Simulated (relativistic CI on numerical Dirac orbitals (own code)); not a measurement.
Radial Dirac CI calculation of Fl.

Command:

```sh
python run_levels.py task.json out
```

Input:

```
atom Fl  Z=114  charge=0  electrons=114
nucleus A=290  rms_radius_fm=6.1036
hamiltonian dirac-coulomb  breit=on  qed=on  c_scale=1
orbitals kli  potential=per-configuration
slater_scale 1
correlation none
mixing on
grid step=0.04 r_max=393.8
scf mixing=0.4 start=green max_iterations=30 tolerance=1e-10 node_fill=0.05
configurations
  [Rn] 5f14 6d10 7s2 7p2
  [Rn] 5f14 6d10 7s2 7p 7d
  [Rn] 5f14 6d10 7s2 7p 8s
end
```

Output:

```
SCF 1: [Rn] 5f14 6d10 7s2 7p2
 iter      energy (Ha)   residual   last orbital (Ha)
    1    -49680.272677   2.94e+00     -0.28415
    2    -49709.665304   1.41e+00     -0.16496
    3    -49714.547498   6.19e-01     -0.17277
    4    -49715.752411   5.88e-02     -0.18720
    5    -49715.769349   2.70e-02     -0.17981
    6    -49715.771959   1.69e-02     -0.18090
    7    -49715.777026   3.71e-03     -0.18360
    8    -49715.776382   6.58e-04     -0.18297
    9    -49715.776502   1.25e-04     -0.18302
   10    -49715.776522   3.48e-06     -0.18305
   11    -49715.776521   4.90e-07     -0.18305
   12    -49715.776521   6.19e-08     -0.18305
   13    -49715.776521   4.78e-09     -0.18305
   14    -49715.776521   1.19e-09     -0.18305
   15    -49715.776521   1.66e-10     -0.18305
   16    -49715.776521   5.39e-11     -0.18305
SCF 2: [Rn] 5f14 6d10 7s2 7p 7d
 iter      energy (Ha)   residual   last orbital (Ha)
    1    -49680.511534   2.93e+00     -0.05960
    2    -49709.471611   1.41e+00     -0.05561
    3    -49714.403810   6.09e-01     -0.05634
    4    -49715.578120   6.29e-02     -0.05682
    5    -49715.595176   2.19e-02     -0.05587
    6    -49715.600680   4.73e-03     -0.05604
    7    -49715.601465   1.73e-03     -0.05598
    8    -49715.601985   6.30e-04     -0.05598
    9    -49715.601959   4.31e-04     -0.05597
   10    -49715.601896   2.45e-06     -0.05597
   11    -49715.601898   9.13e-07     -0.05597
   12    -49715.601898   1.67e-07     -0.05597
   13    -49715.601898   7.25e-09     -0.05597
   14    -49715.601898   4.20e-09     -0.05597
   15    -49715.601898   2.35e-10     -0.05597
   16    -49715.601898   1.35e-10     -0.05597
   17    -49715.601898   4.28e-11     -0.05597
SCF 3: [Rn] 5f14 6d10 7s2 7p 8s
 iter      energy (Ha)   residual   last orbital (Ha)
    1    -49680.532355   2.93e+00     -0.13210
    2    -49709.528112   1.41e+00     -0.10972
    3    -49714.462143   6.08e-01     -0.11109
    4    -49715.633893   5.84e-02     -0.11347
    5    -49715.649193   2.70e-02     -0.11076
    6    -49715.648937   2.79e-02     -0.11073
    7    -49715.656319   5.26e-04     -0.11152
    8    -49715.656555   1.03e-03     -0.11153
    9    -49715.656466   2.80e-04     -0.11149
   10    -49715.656423   4.54e-06     -0.11148
   11    -49715.656423   5.68e-07     -0.11148
   12    -49715.656423   1.07e-07     -0.11148
   13    -49715.656423   4.23e-08     -0.11148
   14    -49715.656423   9.95e-09     -0.11148
   15    -49715.656423   5.08e-09     -0.11148
   16    -49715.656423   1.23e-09     -0.11148
   17    -49715.656423   4.82e-10     -0.11148
   18    -49715.656423   1.97e-10     -0.11148
   19    -49715.656423   9.83e-12     -0.11148
orbital energies (Ha): 6s -5.9618  6p1/2 -4.4515  6p3/2 -2.5390  6d3/2 -0.8039  6d5/2 -0.6474  7s -0.6477  7p1/2 -0.3319  7p3/2 -0.1831
configuration averages (Ha): Dirac-Coulomb, Breit, QED
  7p2                         -49715.776521   85.676745   60.741668
  7p 7d                       -49715.601898   85.676057   60.741668
  7p 8s                       -49715.656423   85.676155   60.741828
levels: no., configuration, term, J, E (cm-1), weight
   1 7p2                    3P   0                0.0  0.75
   2 7p2                    3P   1            26659.0  1.00
   3 7p2                    1D   2            30339.6  0.59
   4 7p 8s                  3P*  0            41008.8  1.00
   5 7p 8s                  3P*  1            41472.0  0.69
   6 7p 7d                  3F*  2            51993.3  0.74
   7 7p 7d                  3P*  2            52416.7  0.47
   8 7p 7d                  3F*  3            52508.1  0.46
   9 7p 7d                  3D*  1            52705.2  0.52
  10 7p2                    3P   2            66578.5  0.59
  11 7p2                    1S   0            75424.3  0.75
  12 7p 8s                  3P*  2            81125.3  1.00
  13 7p 8s                  1P*  1            84315.4  0.63
  14 7p 7d                  1D*  2            93845.6  0.59
lowest total energy -49569.552510 Ha
end: converged
```

Against the reference input this run has: iteration limit 30, grid step 0.04, SCF tolerance 1e-10. The reference run ends at -49569.553934 Ha with Breit and QED terms.

With so few configurations and no correlation, terms lie too far apart (by 10 to 50 % or more near neutrality), their order can be wrong, and levels of other configurations are missing.

Run time about 0.3 s of CPU on one thread of Intel Xeon Platinum 8488C (shared host).
